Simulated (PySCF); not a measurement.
Atoms are numbered as in `[NH2:1][SiH:2]([NH2:3])[CH2:4][C:5]([F:6])=[C:7]([F:8])[F:9]`. Hydrogens are named by the atom that carries them.

PySCF calculation with σ from GIAO-PBE0/pcSseg-1 and coordinates at the GFN2-xTB level; single conformer, fast rotation and ring inversion assumed for equivalent nuclei, gas phase, no relativistic terms.

**Question.** Predict the 2D correlation tables (HSQC, COSY, HMBC).

**Answer.** 

HSQC (one-bond C–H):
```tsv
δH	δC
1.52 (H(C4))	21.6 (C4)
```

COSY cross peaks (H two or three bonds apart, from the bond graph; peaks can be absent where the dihedral angle is near 90°):
```tsv
δH	δH
5.19 (H(Si2))	1.52 (H(C4))
```

HMBC (two and three bonds, from the bond graph):
```tsv
δH	δC
5.19 (H(Si2))	138.2 (C5), 21.6 (C4)
1.52 (H(C4))	168.2 (C7), 138.2 (C5)
```

Scale: 1H and 13C against TMS (reference shieldings calculated alike).

OH and NH positions are those of a molecule without intermolecular hydrogen bonds; in solution they move with solvent, concentration and temperature, and exchange usually removes their couplings. Shifts are as computed. Against solution values, carbons near 30 ppm lie about +3 ppm off and those near 130 ppm about +5 ppm. Of 1309 compounds with measured shifts, 239 miss one by over three times the rms of a fit or turn the order of signals round; such compounds aren't used in these exercises.

Timing: the PBE0/pcSseg-1 NMR shielding run behind this (16 atoms in its input) took 61 s of wall time on one thread of Arm Neoverse N1, with a peak memory of 0.85 GiB. The host was shared with other jobs.
